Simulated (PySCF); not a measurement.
Here is a job for PySCF.
```python
from pyscf import gto, scf, dft

mol = gto.Mole()
mol.atom = '''
    F    -0.000000   -0.000000   -0.093252
    H     0.000000    0.000000    0.839265
'''
mol.basis = 'cc-pvtz'
mol.charge = 0
mol.spin = 0
mol.verbose = 4
mol.build()

mf = dft.RKS(mol)
mf.xc = 'pbe'
mf.kernel()
mf.analyze()
```

Question: What does this run give for the HOMO energy, number of basis functions, dipole moment, HOMO-LUMO gap, total energy?

Answer: 
```yaml
HOMO energy: -9.08 eV
number_of_basis_functions: 44
dipole_moment: 1.79 D
HOMO-LUMO gap: 9.17 eV
total_energy: -100.383809 Ha
```
